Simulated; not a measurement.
Consider the cleavage of the Ge–Si bond: `C[SiH](O)[GeH2][OH]` + NH₃ → `[NH2][GeH2][OH]` + `C[SiH2]O`.

Calculated with an electronic-structure code (gas phase, PBE0-D4/def2-TZVP geometries, no zero-point term in ΔE). CCSD(T)/CBS adds triple-zeta CCSD(T) − MP2 to the extrapolated MP2 energy (def2 sets, frozen cores). This one scheme is used for every species. DFT in def2-TZVPP. For Ge outer-core shells are correlated without core-valence functions, which leaves a few kJ/mol of doubt a bond. Scalar relativity is left out up to krypton. Each species was taken in one conformer, which may not be the lowest.

Is it downhill or uphill in electronic energy at CCSD(T)/CBS, and by how much? (Best estimate.)

The program gave: Downhill: ΔE = -0.06 eV.

What do these levels give: r2SCAN-D4, PBE0-D4, PBE, r2SCAN, HF/def2-TZVPP, MP2/def2-TZVPP, CCSD(T)/def2-TZVPP, HF/def2-QZVPP, MP2/def2-QZVPP, SCS-MP2/def2-QZVPP, HF/CBS(def2), MP2/CBS(def2)? (Best estimate.)

The program gave: r2SCAN-D4 -0.01, PBE0-D4 0.06, PBE 0.07, r2SCAN -0.02, HF/def2-TZVPP -0.27, MP2/def2-TZVPP -0.12, CCSD(T)/def2-TZVPP -0.08, HF/def2-QZVPP -0.28, MP2/def2-QZVPP -0.11, SCS-MP2/def2-QZVPP -0.15, HF/CBS(def2) -0.28, MP2/CBS(def2) -0.10 eV.

Largest T1 diagnostic among the species: 0.012.

The D4 term adds +0.07 eV with B3LYP and +0.04 eV with PBE0; it sums over pairs of atoms, weighted by their polarisabilities, and B3LYP, whose exchange is more repulsive, gets the larger term. From PBE to PBE0 (25 % exact exchange), in def2-TZVPP and without D4, ΔE moves by −0.06 eV. In def2-TZVPP, CCSD(T) changes the Hartree–Fock value by +0.19 eV (the triples alone add +0.02 eV) and MP2 changes it by +0.14 eV.

B3LYP here is the variant with VWN-RPA as its local correlation; programs differ in this.

Wall times of runs on species here (4 to 13 atoms): PBE0-D4/def2-TZVPP single point (4 runs), 0.46 to 9 s each on 2 threads, plus one NVIDIA H100 GPU for one of the runs; PBE0-D4/def2-TZVP vibrational analysis (3 runs), 7.5 s to 2.1 min each on 2 threads. They ran on AMD EPYC 7R13 or Arm Neoverse V1 (where recorded). Some hosts and some GPUs were shared, and the program was a development build.
